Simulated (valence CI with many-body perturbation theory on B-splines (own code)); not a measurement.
## Hyperfine factors and g values of Ra¹⁶⁺

Calculated by valence CI with perturbative core correlation (CI+MBPT): four valence electrons over a frozen Dirac-Fock core [Xe] 4f14, radial functions for each j: 9 s, 9 p, 10 d, 8 f, 5 g, 3 h, 1 i, with the one-electron correlation potential Σ1 (screened to all orders), the two-electron term Σ2, the three-electron term Σ3, Breit, model QED; selected single and double excitations, second order for the rest (own B-spline code, finite nucleus).

No measured levels were compared; by estimate terms of the open shell hold to 2 to 4 % of their energy, and close levels can change places. The list stops below the first excitations out of the core. Only levels of the ground parity were solved; by the run's estimate the other parity begins above the list, which can be wrong where configurations are misplaced.

A/g_I is the dipole constant over the nuclear g factor μ/I (μ in nuclear magnetons, uniformly magnetised nucleus), B/Q the quadrupole constant per barn. Both hold the static response of the core; the bare values leave it out. Large factors of s and p1/2 electrons are usually good to 5 to 10 %; those of open d and f shells near neutrality can be off by tens of per cent, and small factors of p3/2, d and f electrons come from cancelling terms and can be off by a factor of two or in sign, in half-filled shells by more. B is blank for J = 1/2, where it vanishes, and for nearly pure S terms. Energies count from the lowest level. Levels with J = 0 are left out.

Levels are named by their leading jj configuration (3d3/2^4 stands for four electrons in 3d with j = 3/2), which in mixed levels can hold well under half, so a name can repeat and another be missing. Letters in brackets count levels of one name in rising energy.

| Level | E (eV) | g | A/g_I (MHz) | A/g_I bare | B/Q (MHz/b) | B/Q bare |
| --- | --- | --- | --- | --- | --- | --- |
| (5d3/2^3 5d5/2) J=1 | 5.245 | 1.499 | -2400 | -626 | 1830 | 1610 |
| (5d3/2^3 5d5/2) J=2 | 7.543 | 1.305 | 1380 | 2700 | 4040 | 3580 |
| (5d3/2^3 5d5/2) J=4 | 7.739 | 1.099 | 4330 | 4920 | -421 | -623 |
| (5d3/2^3 5d5/2) J=3 | 8.341 | 1.203 | 3110 | 4130 | 2690 | 2290 |
| (5d3/2^2 5d5/2^2) J=2 [a] | 12.899 | 1.147 | 1740 | 2100 | 3950 | 3610 |
| (5d3/2^2 5d5/2^2) J=4 [a] | 12.924 | 1.161 | 3190 | 3940 | -2610 | -2490 |
| (5d3/2^2 5d5/2^2) J=3 [a] | 13.226 | 1.117 | 3080 | 3530 | 915 | 818 |
| (5d3/2^2 5d5/2^2) J=5 | 14.174 | 1.084 | 4100 | 4540 | 4650 | 4090 |
| (5d3/2^2 5d5/2^2) J=1 | 14.672 | 1.158 | 4070 | 4980 | 406 | 311 |
| (5d3/2^2 5d5/2^2) J=6 | 14.864 | 1.086 | 4310 | 4820 | 5590 | 4910 |
| (5d3/2^2 5d5/2^2) J=3 [b] | 15.653 | 1.112 | 4360 | 5040 | 1650 | 1470 |
| (5d3/2^2 5d5/2^2) J=4 [b] | 15.666 | 1.033 | 4930 | 5220 | -1710 | -1470 |
| (5d3/2^2 5d5/2^2) J=2 [b] | 15.833 | 1.105 | 3990 | 4540 | 1890 | 1670 |
| (5d3/2^2 5d5/2^2) J=2 [c] | 18.170 | 1.007 | 5980 | 6330 | -725 | -714 |
| (5d3/2^2 5d5/2^2) J=4 [c] | 18.599 | 1.231 | 2300 | 3330 | 7490 | 6740 |
| (5d3/2 5d5/2^3) J=3 [a] | 20.471 | 1.157 | 2180 | 2710 | 889 | 905 |
| (5d3/2 5d5/2^3) J=4 [a] | 20.636 | 1.115 | 3070 | 3500 | -2710 | -2500 |
| (5d3/2^2 5d5/2^2) J=2 [d] | 20.823 | 1.222 | 2940 | 4040 | -2040 | -1750 |
| (5d3/2 5d5/2^3) J=1 [a] | 21.397 | 0.897 | 5430 | 4930 | 1990 | 1710 |
| (5d3/2 5d5/2^3) J=5 | 21.539 | 1.147 | 3240 | 3910 | -3430 | -3120 |
| (5d3/2 5d5/2^3) J=6 | 21.824 | 1.078 | 4090 | 4500 | 7090 | 6460 |
| (5d3/2 5d5/2^3) J=2 [a] | 23.094 | 1.038 | 4850 | 5160 | 4370 | 3790 |
| (5d3/2 5d5/2^3) J=3 [b] | 23.456 | 1.091 | 3950 | 4410 | 2330 | 2260 |
| (5d3/2 5d5/2^3) J=1 [b] | 25.937 | 1.443 | -1020 | 713 | -3230 | -2830 |
| (5d3/2 5d5/2^3) J=3 [c] | 25.948 | 1.064 | 4490 | 4890 | 7040 | 6210 |
| (5d3/2 5d5/2^3) J=4 [b] | 26.370 | 1.042 | 4670 | 4960 | 6900 | 6300 |
| (5d3/2 5d5/2^3) J=2 [b] | 26.881 | 1.119 | 3830 | 4440 | -7190 | -6390 |
| (5d5/2^4) J=4 | 29.190 | 1.162 | 2630 | 3270 | -6140 | -5420 |
| (5d5/2^4) J=2 | 31.381 | 1.048 | 3530 | 3620 | 2130 | 1840 |

Time and hardware: the run behind this took 3.1 min on one thread of Arm Neoverse V1. The host was shared with other jobs, which can slow a run.
